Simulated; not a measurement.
Reactions of `FC[SiH](F)F`.

Isolated molecules relaxed with PBE0-D4/def2-TZVP; ΔE leaves out vibrations. CBS: MP2 limit from def2 TZ/QZ plus the TZ coupled-cluster correction, frozen cores. This one scheme is used for every species, atoms too. Open shells (•) are unrestricted, without spin–orbit coupling. Spin–orbit coupling would lower the free atoms: a little for C, F, Si. Bonds to Br, Ge are less sure, by a few kJ/mol each and by 10 to 20 or more in all where they break to atoms, as the def2 sets lack core-valence functions. Scalar relativity is left out up to krypton. Each species was taken in one conformer, which may not be the lowest.

Q: Order these by ΔE at CCSD(T)/CBS, lowest first. (Best estimate.)
A. `FC[SiH](F)F` + `C=N` → `C=NCF` + `F[SiH2]F`
B. `FC[SiH](F)F` + H₂ → `FC[SiH2]F` + H–F
C. `FC[SiH](F)F` → C• + 3 F• + 3 H• + Si•
D. `FC[SiH](F)F` + `[SH][GeH3]` → `F[SiH](F)[S][GeH3]` + fluoromethane
E. `FC[SiH](F)F` + HBr → `F[SiH](F)Br` + fluoromethane
F. `FC[SiH](F)F` + NH₃ → `N[SiH](F)CF` + H–F
G. `FC[SiH](F)F` → `[CH2]` (triplet) + `F[SiH](F)F`
H. `FC[SiH](F)F` + `BO` → `BOC[SiH](F)F` + H–F

A: E (-116.3 kJ/mol), D (-92.5 kJ/mol), H (-13.1 kJ/mol), A (+4.7 kJ/mol), F (+76.8 kJ/mol), B (+133.2 kJ/mol), G (+201.2 kJ/mol), C (+3142.1 kJ/mol).

Largest T1 diagnostic: 0.014, for `BO`.

Wall-clock times of runs on species here (2 to 11 atoms): PBE0-D4/def2-TZVP relaxation (18 runs), 0.15 to 47 s each; PBE0-D4/def2-TZVP vibrational analysis (16 runs), 0.15 s to 2.3 min each. They ran on 2 to 4 threads of various AMD EPYC, Arm Neoverse and Intel Xeon processors (where recorded). Some hosts were shared, and the program was a development build.
